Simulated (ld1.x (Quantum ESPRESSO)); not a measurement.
**Building the RRKJ potential for nitrogen (PBE, non-relativistic).**

```
Element                 : N (Z = 7)
Generator               : ld1.x (Quantum ESPRESSO) 7.5
Type                    : norm-conserving RRKJ (Kleinman–Bylander form)
Functional              : PBE
Relativity              : non-relativistic
Frozen core             : [He]
Valence charge          : 5
Reference configuration : 2s2 2p2 (charge +1)
Partial waves           : 2p (bound): rc 1.95 bohr; 3d channel at -0.15 Ry: rc 2.28 bohr; 2s (bound): rc 0.95 bohr
Local potential         : the s channel
Core correction         : Bessel-smoothed model core, default radius (core density twice the valence density)
rho0                    : 0.02
```

All-electron outer shells of the reference configuration (PBE, non-relativistic, ld1.x):

```json
{"shell": "2s", "level (eV)": "-32.43", "outermost node (bohr)": "0.32", "outermost maximum (bohr)": "0.99"}
{"shell": "2p", "level (eV)": "-20.69", "outermost node (bohr)": "–", "outermost maximum (bohr)": "0.92"}
```

Results:

| Item | Value |
| --- | --- |
| Cutoffs needed | 55 Ry and 140 Ry (the cutoffs (Ry, on a coarse ladder) from which the occupation-weighted sum of valence levels, in a spherical-Bessel basis at the reference potential, stays within 10 and 1 mRy of its value at 400 Ry) |
| Ghost test | no extra level below or beside the all-electron valence levels (p, d, s, f tested) (spherical-Bessel basis up to 400 Ry, 20 bohr box) |
| Largest excitation error | +2422 meV (all-electron minus pseudo) for 2s1 2p0, out of 7 test configurations |

Generation and tests took about 0.76 s on one core of a shared server CPU.
